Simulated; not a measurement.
Relaxation of Hg2Cl2 (start arrangement: linear; pre-relaxed with PBE0-D3(BJ)/def2-TZVP with def2 ECPs). Method: frozen-core MP2/def2-TZVP with def2 ECPs, restricted as run.

Input:
```yaml
crystal:
  periodic: [false, false, false]
  atoms:
    - { symbol: Hg, position_ang: [0.0, 0.0, -1.28792] }
    - { symbol: Hg, position_ang: [0.0, 0.0, 1.28792] }
    - { symbol: Cl, position_ang: [0.0, 0.0, -3.595529] }
    - { symbol: Cl, position_ang: [0.0, 0.0, 3.595529] }
basis:
  gaussian: { orbitals: def2-TZVP }
correlation:
  method: mp2
scf:
  omitted_lower_state_checks: [cluster_reference, increment]
magnetization:
  spin_polarized: false
relax:
  f_tol: 0.004
  max_steps: 150
  escape_saddle: false
```

Output:

```
[...]
these checks for a lower state are left out or cut short: cluster_reference, increment
integrals: 0.17 GiB planned
1304 factors; integrals over basis functions are off by at most 4.0e-4 eV
mean field: 0.82 GiB planned
mean field evaluation 1: about -33308.2515 eV, gradient 2.7e1 eV
mean field evaluation 2: about -33308.8484 eV, gradient 2.8e1 eV
mean field evaluation 4: about -33311.4984 eV, gradient 2.5e0 eV
mean field evaluation 8: about -33311.5443 eV, gradient 3.2e-1 eV
mean field evaluation 16: about -33311.5447 eV, gradient 8.3e-6 eV
mean field -33311.54468251 eV, -1224.1766877064 hartree, gradient 8.3e-6 eV, S^2 0.000000; 0 other end points of the search recorded, 0 dependent functions left out
10 core orbitals not correlated
reference -33311.54468251 eV, -1224.1766877064 hartree; 27, 27 occupied and 123, 123 virtual orbitals, 1304 factors
densities: 0.68 GiB planned
second order -34.36826806 eV of doubles, -0.00000000 eV of singles
the calculation of the forces begins
relax step   1: F+E_penalty+E_count = -33345.91295057 eV  Δ(F+E_penalty+E_count) = +0.000e0 eV  max|allowed force component| = 4.311e-1 eV/Å  Δτ_max = 0.0000 Å  (60 SCF iters, accepted)
these checks for a lower state are left out or cut short: starts, cluster_reference, orbital_swaps, neighbouring_geometries, increment
integrals: 0.18 GiB planned
1304 factors; integrals over basis functions are off by at most 3.6e-4 eV
mean field: 0.82 GiB planned
mean field -33311.18983080 eV, -1224.1636471466 hartree, gradient 1.7e-6 eV, S^2 0.000000; 0 other end points of the search recorded, 0 dependent functions left out
10 core orbitals not correlated
reference -33311.18983080 eV, -1224.1636471466 hartree; 27, 27 occupied and 123, 123 virtual orbitals, 1304 factors
densities: 0.69 GiB planned
second order -34.66761959 eV of doubles, -0.00000000 eV of singles
the calculation of the forces begins
mean field evaluation 32: about -33311.1898 eV, gradient 1.7e-6 eV
relax step   2: F+E_penalty+E_count = -33345.85745039 eV  Δ(F+E_penalty+E_count) = +5.550e-2 eV  max|allowed force component| = 1.727e0 eV/Å  Δτ_max = 0.1155 Å  (56 SCF iters, rejected (line search))
these checks for a lower state are left out or cut short: starts, cluster_reference, orbital_swaps, neighbouring_geometries, increment
integrals: 0.17 GiB planned
1304 factors; integrals over basis functions are off by at most 3.9e-4 eV
mean field: 0.82 GiB planned
mean field -33311.44731179 eV, -1224.1731093982 hartree, gradient 1.9e-6 eV, S^2 0.000000; 0 other end points of the search recorded, 0 dependent functions left out
10 core orbitals not correlated
reference -33311.44731179 eV, -1224.1731093982 hartree; 27, 27 occupied and 123, 123 virtual orbitals, 1304 factors
densities: 0.69 GiB planned
second order -34.49988871 eV of doubles, -0.00000000 eV of singles
the calculation of the forces begins
relax step   3: F+E_penalty+E_count = -33345.94720050 eV  Δ(F+E_penalty+E_count) = -3.425e-2 eV  max|allowed force component| = 1.011e-1 eV/Å  Δτ_max = 0.0563 Å  (58 SCF iters, accepted)
these checks for a lower state are left out or cut short: starts, cluster_reference, orbital_swaps, neighbouring_geometries, increment
integrals: 0.17 GiB planned
1304 factors; integrals over basis functions are off by at most 3.9e-4 eV
mean field: 0.82 GiB planned
mean field -33311.44514412 eV, -1224.1730297378 hartree, gradient 1.9e-6 eV, S^2 0.000000; 0 other end points of the search recorded, 0 dependent functions left out
10 core orbitals not correlated
reference -33311.44514412 eV, -1224.1730297378 hartree; 27, 27 occupied and 123, 123 virtual orbitals, 1304 factors
densities: 0.69 GiB planned
second order -34.50233782 eV of doubles, -0.00000000 eV of singles
the calculation of the forces begins
relax step   4: F+E_penalty+E_count = -33345.94748193 eV  Δ(F+E_penalty+E_count) = -2.814e-4 eV  max|allowed force component| = 1.143e-2 eV/Å  Δτ_max = 0.0017 Å  (58 SCF iters, accepted)
these checks for a lower state are left out or cut short: starts, cluster_reference, orbital_swaps, neighbouring_geometries, increment
integrals: 0.17 GiB planned
1304 factors; integrals over basis functions are off by at most 3.9e-4 eV
mean field: 0.82 GiB planned
mean field evaluation 64: about -33311.4443 eV, gradient 2.2e-2 eV
mean field -33311.44461165 eV, -1224.1730101701 hartree, gradient 1.9e-6 eV, S^2 0.000000; 0 other end points of the search recorded, 0 dependent functions left out
10 core orbitals not correlated
reference -33311.44461165 eV, -1224.1730101701 hartree; 27, 27 occupied and 123, 123 virtual orbitals, 1304 factors
densities: 0.69 GiB planned
second order -34.50287438 eV of doubles, -0.00000000 eV of singles
the calculation of the forces begins
relax step   5: F+E_penalty+E_count = -33345.94748603 eV  Δ(F+E_penalty+E_count) = -4.097e-6 eV  max|allowed force component| = 3.129e-5 eV/Å  Δτ_max = 0.0003 Å  (58 SCF iters, accepted)
these checks for a lower state are left out or cut short: cluster_reference, increment
integrals: 0.17 GiB planned
1304 factors; integrals over basis functions are off by at most 3.9e-4 eV
mean field: 0.82 GiB planned
mean field evaluation 96: about -33311.4446 eV, gradient 1.9e-2 eV
mean field -33311.44461165 eV, -1224.1730101701 hartree, gradient 1.9e-6 eV, S^2 0.000000; 1 other end points of the search recorded, 0 dependent functions left out
10 core orbitals not correlated
reference -33311.44461165 eV, -1224.1730101701 hartree; 27, 27 occupied and 123, 123 virtual orbitals, 1304 factors
densities: 0.69 GiB planned
second order -34.50287438 eV of doubles, -0.00000000 eV of singles
the calculation of the forces begins
Total energy: -33345.94748603 eV, -1225.4409674166 hartree
Atom 0 at     0.000000    -0.000000    -1.258217 Å, force    -0.000000    -0.000000     0.000007 eV/Å
Atom 1 at     0.000000    -0.000000     1.258217 Å, force     0.000000     0.000000    -0.000007 eV/Å
Atom 2 at    -0.000000     0.000000    -3.537218 Å, force    -0.000000     0.000000    -0.000031 eV/Å
Atom 3 at    -0.000000     0.000000     3.537218 Å, force    -0.000000    -0.000000     0.000031 eV/Å
Dipole moment:     0.000000     0.000000    -0.000000 e Å
Checks for a lower state left out: cluster_reference, increment
```

Vibrations at the relaxed geometry, end of the output:

```
10 core orbitals not correlated
reference -33311.44714970 eV, -1224.1731034414 hartree; 27, 27 occupied and 123, 123 virtual orbitals, 1304 factors
densities: 0.69 GiB planned
second order -34.50028928 eV of doubles, -0.00000000 eV of singles
the calculation of the forces begins
Total energy: -33345.94748592 eV, -1225.4409674125 hartree
Atom 0 at     0.000000     0.000000    -1.258217 Å, force    -0.000000    -0.000000     0.000007 eV/Å
Atom 1 at     0.000000     0.000000     1.258217 Å, force    -0.000000     0.000000    -0.000007 eV/Å
Atom 2 at     0.000000     0.000000    -3.537218 Å, force     0.000000    -0.000000    -0.000031 eV/Å
Atom 3 at     0.000000     0.000000     3.537218 Å, force     0.000000    -0.000000     0.000031 eV/Å
Dipole moment:     0.000000    -0.000000     0.000000 e Å
Vibrations: 53.39 53.39 92.88 92.88 172.36 361.93 383.84 cm⁻¹, zero-point energy 0.075053 eV
Checks for a lower state left out: cluster_reference, increment
```

Outcome: the network of the start is kept, and the end is a linear chain Cl–Hg–Hg–Cl; minimum. Spin–orbit coupling is left out, which matters for heavy atoms. Another start of this set ends 0.28 kcal/mol lower at this level (Cl2Hg + Hg, closest contact Hg···Hg 3.26 Å; C2v). Bonds are judged by distance (1.2 times the sum of covalent radii, 1.32 for bridging hydrogen, 1.5 where pieces are held stiffly; atoms across a flat four-ring of two O, N, S or halogen bridges, and doubly bridged s-block atoms, are not joined).
